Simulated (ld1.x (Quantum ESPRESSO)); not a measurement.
## terbium (Tb): RRKJ pseudisation with PBE, fully relativistic reference atom.

ld1.x (Quantum ESPRESSO) 7.5 was run on this input:

```
&input
   title='Tb', zed=65., rel=2, dft='PBE', iswitch=3,
   config='[Xe] 4f9 5d0.5 6s1.5 6p0', rel_dist='average',
   nld=7, rlderiv=2.20, eminld=-13.0, emaxld=5.0, deld=0.04
 /
 &inputp
   pseudotype=2, tm=.false., lloc=-1, rcloc=0.60,
   nlcc=.false.,
   file_pseudopw='Tb.UPF', file_wfcaegen='ae.wfc', file_wfcncgen='nc.wfc', file_beta='beta', file_chi='chi'
 /
4
5S  1  0   2.00   0.00  1.30  1.30  0.0
5P  2  1   6.00   0.00  2.00  2.00  0.0
4D  3  2  10.00   0.00  0.30  0.30  0.0
4F  4  3   9.00   0.00  0.90  0.90  0.0
 &test
   configts(1)='4d10 4f9 5s2 5p6 5d0.5 6s1.5 6p0'
 /
```

Command:

```bash
ld1.x < Tb.in > Tb.out
```

The program printed (shortened: banner, matrices, multipoles, cross overlaps and the repeated all-electron block are left out):

```
[... start of the log left out ...]
     ------------------------ End of All-electron run ------------------------

     --------------------- Generating NC pseudopotential ---------------------

      Generating local potential from pseudized AE potential:
      Matching radius rcloc =   0.6000

      Local pseudo, rcloc= 0.607 Estimated cut-off energy=    66.66 Ry

     Fully relativistic calculation: |psi|^2

     Wfc 5S LC norm =  0.99973072 SC norm =  0.00026848 missing  0.00000080

     Wfc 5P LC norm =  0.99979070 SC norm =  0.00020880 missing  0.00000050

     Wfc 5P LC norm =  0.99981672 SC norm =  0.00018016 missing  0.00000312

     Wfc 4D LC norm =  0.99902970 SC norm =  0.00097030 missing  0.00000000

     Wfc 4D LC norm =  0.99905659 SC norm =  0.00094341 missing  0.00000000

     Wfc 4F LC norm =  0.99946422 SC norm =  0.00053577 missing  0.00000001

     Wfc 4F LC norm =  0.99947814 SC norm =  0.00052055 missing  0.00000131
     Message from routine compute phi:
     negative determinant

      ld=  -0.374620 f2ae -2.971564 faenor  0.493092
           0        1264        1263   99.545291355959691

 %%%%%%%%%%%%%%%%%%%%%%%%%%%%%%%%%%%%%%%%%%%%%%%%%%%%%%%%%%%%%%%%%%%%%%%%%%%%%%
     Error in routine compute_chi (1):
     n is too large
 %%%%%%%%%%%%%%%%%%%%%%%%%%%%%%%%%%%%%%%%%%%%%%%%%%%%%%%%%%%%%%%%%%%%%%%%%%%%%%

     stopping ...
```

The run stopped because the Bessel-function wave could not be built (negative determinant in compute_phi), and the routine for χ then failed on it.

The run took about 0.22 s on one core of a shared server CPU.
